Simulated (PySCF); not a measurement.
Isomers of C3H5F3O, mass 114.029 u with the commonest isotopes. The calculation used PySCF 2.14.0, PBE0-D3(BJ)/def2-SVP geometry optimisation, gas phase. One conformer each, none proved a minimum here; rigid rotors.

Question: Order these by dipole moment, smallest first.
A. `[CH3:1][CH2:2][O:3][C:4]([F:5])([F:6])[F:7]` with C1–C2–O3–C4 -178°
B. `[CH3:1][O:2][CH2:3][C:4]([F:5])([F:6])[F:7]` with C1–O2–C3–C4 -76°
C. `[CH3:1][C@H:2]([OH:3])[C:4]([F:5])([F:6])[F:7]` with C1–C2–O3–H 179° (CF3CH(OH)CH3)

Answer: C (1.51 D), B (1.88 D), A (2.56 D).

Question: Order these by rotational constant A, smallest first.
A. `[OH:1][CH2:2][CH2:3][C:4]([F:5])([F:6])[F:7]` with H–O1–C2–C3 -68°, O1–C2–C3–C4 -179° (CF3(CH2)2OH)
B. `[CH3:1][O:2][CH2:3][C:4]([F:5])([F:6])[F:7]` with C1–O2–C3–C4 -76° (MeOCH2CF3)
C. `[CH3:1][C@H:2]([OH:3])[C:4]([F:5])([F:6])[F:7]` with C1–C2–O3–H 179° (CF3CH(OH)CH3)

Answer: C (3545 MHz), B (4604 MHz), A (5054 MHz).

Question: Order these by radius of gyration √(Σ m r²/M), smallest first.
A. `[OH:1][CH2:2][CH2:3][C:4]([F:5])([F:6])[F:7]` with H–O1–C2–C3 -68°, O1–C2–C3–C4 -179°
B. `[CH3:1][CH2:2][O:3][C:4]([F:5])([F:6])[F:7]` with C1–C2–O3–C4 -178°
C. `[CH3:1][C@H:2]([OH:3])[C:4]([F:5])([F:6])[F:7]` with C1–C2–O3–H 179°
D. `[CH3:1][O:2][CH2:3][C:4]([F:5])([F:6])[F:7]` with C1–O2–C3–C4 -76° (MeOCH2CF3)

Answer: C (1.629 Å), D (1.705 Å), B (1.775 Å), A (1.868 Å).

```tsv
SMILES	point group	Ia (u·Å²)	Ib (u·Å²)	Ic (u·Å²)	κ	μa (D)	μb (D)	μc (D)
COCC(F)(F)F	C1	109.77	270.73	282.67	-0.94	1.33	0.08	1.33
OCCC(F)(F)F	–	99.99	345.97	350.15	-0.99	1.10	1.08	1.13
C[C@H](O)C(F)(F)F	C1	142.56	208.10	254.21	-0.43	0.78	0.04	1.29
CCOC(F)(F)F	near Cs	99.93	306.33	312.37	-0.98	2.42	0.85	0.00
```

Cost: 4 timed runs behind this (PBE0-D3(BJ)/def2-SVP geometry optimisation; inputs of 12 atoms) needed 26 to 54 s of wall time each, on one thread of Intel Xeon Platinum 8488C (where recorded). Some hosts were shared, so the times are rough.
